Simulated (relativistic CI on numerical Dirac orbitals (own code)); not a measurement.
# Sensitivity of the levels of Cf L to α and to the nuclear radius

Method of calculation: Dirac-Coulomb-Breit CI, separate exchange-only KLI orbitals for each configuration, derivatives by finite differences, unscaled Slater integrals, QED left out (own radial code, finite nucleus).

Configuration list (outside the closed core [Ar] 3d10 4p6 4d10): 4s²4f³, 4s²4f²5s, 4s²4f²5p, 4s²4f5s², 4s4f⁴, 4s²4f5s5p, 4s²4f²5d, 4s²4f5p². Levels of other configurations are missing.

With x = (α/α₀)² − 1 an excitation energy changes as ω = ω₀ + qx; K = 2q/ω₀ is the relative enhancement. Terms are leading LS components, so labels can repeat. The field-shift factor is F = δν/δ⟨r²⟩ for the transition from the lowest level.

Lowest level 4s²4f³ ⁴I°9/2.

```
         Level  ω₀ (cm⁻¹)  q (cm⁻¹)       K  F (GHz/fm²)
 4s²4f³ ²D°3/2      70885      2989  0.0843         2.32
 4s²4f³ ⁴G°5/2     114075      9069   0.159         4.42
4s²4f³ ⁴I°11/2     151655    157100    2.07         22.8
 4s²4f³ ²G°9/2     188730    152900    1.62         23.4
4s²4f³ ²K°13/2     209709    164500    1.57         25.6
 4s²4f³ ⁴F°5/2     215672    158600    1.47         24.8
 4s²4f³ ⁴S°3/2     217569    159700    1.47         24.9
 4s²4f³ ²G°7/2     218350    157400    1.44         24.8
4s²4f³ ²K°15/2     242491    161100    1.33         26.3
 4s²4f³ ⁴G°7/2     249764    165300    1.32         26.6
 4s²4f³ ⁴D°1/2     271687    158600    1.17         26.5
4s²4f³ ²I°11/2     272649    158700    1.16         26.7
 4s²4f³ ⁴D°5/2     272775    155000    1.14         26.1
```

At this charge energies of transitions that change n are usually good to better than 1 %, and those within a shell (Δn = 0) to a few per cent.
